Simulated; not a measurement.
Calculated with an electronic-structure code (gas phase, PBE0-D4/def2-TZVP geometries, no zero-point term in ΔE). CCSD(T)/CBS is the MP2 limit (def2-TZVPP, def2-QZVPP) plus CCSD(T) − MP2 in def2-TZVPP, frozen cores. Functionals use def2-TZVPP. B3LYP here is the variant with VWN-RPA as its local correlation; programs differ in this. For Ge outer-core shells are correlated without core-valence functions, which leaves a few kJ/mol of doubt a bond. Scalar relativity is left out up to krypton. Each species was taken in one conformer, which may not be the lowest. Close contacts that the SMILES don't draw, and that count in the energies: H···B 1.34 Å in `BB[SiH2]O`.

`[SH][GeH2][Cl]` + `BB[SiH2]O` → `O[SiH2][GeH2][SH]` + `BBCl`  (redistribution)

```
             level  ΔE (kcal/mol)  difference from CCSD(T)/CBS
            PBE-D4            1.5                          4.6
           PBE0-D4           -0.9                          2.2
          B3LYP-D4           -6.9                         -3.8
           ωB97X-V           -5.4                         -2.3
           ωB97M-V           -2.1                          1.0
            r2SCAN            0.0                          3.1
             B3LYP           -7.2                         -4.1
     HF/def2-TZVPP          -21.1                        -18.0
SCS-MP2/def2-TZVPP           -5.3                         -2.2
   CCSD/def2-TZVPP           -7.1                         -4.0
     HF/def2-QZVPP          -20.7                        -17.6
    MP2/def2-QZVPP           -0.5                          2.6
SCS-MP2/def2-QZVPP           -4.6                         -1.5
      HF/CBS(def2)          -20.7                        -17.6
     MP2/CBS(def2)           -0.1                          3.0
    CCSD/CBS(def2)           -6.1                         -3.0
       CCSD(T)/CBS           -3.1                            0
```

Largest T1 diagnostic among the species: 0.012.

In def2-TZVPP, CCSD(T) changes the Hartree–Fock value by +16.9 kcal/mol (the triples alone add +2.9 kcal/mol) and MP2 changes it by +19.9 kcal/mol. From PBE to PBE0 (25 % exact exchange), in def2-TZVPP and without D4, ΔE moves by −2.3 kcal/mol.

CCSD(T)/CBS has its own doubt, a few kJ/mol and more with outer-core shells, so smaller differences from it don't rank the levels.

Wall-clock times of runs on species here (6 to 10 atoms): PBE-D4/def2-TZVPP single point (4 runs), 1.4 to 2.6 s each on 2 to 4 threads; B3LYP-D4/def2-TZVPP single point (4 runs), 1.9 to 4.5 s each on 2 to 4 threads; B97M-V/def2-TZVPP single point (3 runs), 4.4 to 10 s each on 2 threads; wB97M-V/def2-TZVPP single point (4 runs), 5.5 to 12 s each on 2 to 4 threads; PBE0-D4/def2-TZVP relaxation (4 runs), 14 to 35 s each on 2 to 4 threads; PBE0-D4/def2-TZVP vibrational analysis (3 runs), 34 s to 1.9 min each on 2 threads. They ran on various Arm Neoverse and Intel Xeon processors (where recorded). Some hosts were shared, and the program was a development build.
